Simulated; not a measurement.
A nudged elastic band was laid between two geometries of Cl3HSn + ClH (7 atoms, charge 0, multiplicity 1).

All numbers below come from RKS B3LYP-D4/def2-SVP.

```yaml
movable_images: 7
climbing_image: yes
spring: 5.0 eV/Å²
optimiser: quadratic models (default)
start_path: through a guess of the saddle point
force_threshold: 0.05 eV/Å
iteration_limit: 60
end_points: relaxed
```

First end point:

```xyz
7
Properties=species:S:1:pos:R:3
Sn 0.324 0.000 -0.176
H 0.405 0.000 1.525
Cl 2.506 0.000 -1.052
Cl -0.741 1.901 -1.044
Cl -0.741 -1.901 -1.044
Cl -2.866 0.000 1.592
H -2.492 0.000 2.828
```

Last end point:

```xyz
7
Properties=species:S:1:pos:R:3
Sn -0.620 0.000 -0.813
H 0.128 0.000 3.324
Cl 1.407 0.000 0.348
Cl -0.738 1.909 -2.151
Cl -0.738 -1.910 -2.151
Cl -2.414 0.000 0.682
H -0.630 0.000 3.389
```

(1) What changes between the two ends?

(2) Give the energies along the band, and the barrier.

(3) What is the geometry of the highest image?

(4) What are the harmonic wavenumbers there?

The band took 15 iterations and roughly 13 core-minutes.

Results:

(1) Bonds broken: Sn1–H2, Cl6–H7. Bonds formed: Sn1–Cl6, H2–H7. Cl3HSn + ClH becomes Cl4Sn + H2.

(2) The forces met the threshold. The highest image is number 3 of 0 to 8, 1.36 eV above the first end and 1.86 eV above the last; the last end lies 0.50 eV below the first. A vibrational analysis at the climbing image gives one clearly imaginary mode, 1164i cm⁻¹: a first-order saddle point. The orbitals stay closed-shell, which can raise the energy where a bond breaks towards radicals; this wasn't checked here.

```
image  path coordinate (Å)  energy (eV)  Sn1–H2 (Å)  Cl6–H7 (Å)  Sn1–Cl6 (Å)
    0                 0.00         0.00        1.70        1.29         3.65
    1                 0.76         0.05        1.70        1.29         3.53
    2                 1.53         0.33        1.73        1.31         3.17
    3                 2.29         1.36        1.96        1.63         2.68
    4                 2.90         0.51        2.33        2.11         2.45
    5                 3.51        -0.06        2.79        2.42         2.37
    6                 4.12        -0.33        3.24        2.63         2.35
    7                 4.73        -0.47        3.71        2.87         2.34
    8                 5.33        -0.50        4.20        3.24         2.34
```

(3) 
```xyz
7
Properties=species:S:1:pos:R:3
Sn -0.307 0.000 -0.082
H -0.009 0.000 1.853
Cl 2.050 0.000 -0.290
Cl -0.921 1.998 -1.131
Cl -0.921 -1.998 -1.131
Cl -2.518 0.000 1.428
H -0.980 0.000 1.982
```

(4) 1164i, 51, 76, 114, 132, 136, 182, 290, 351, 373, 398, 952, 1014, 1421, 1806 cm⁻¹.

Run time: 3.6 min on 4 threads of Arm Neoverse V1, with other jobs on the host, peak memory 0.31 GiB.
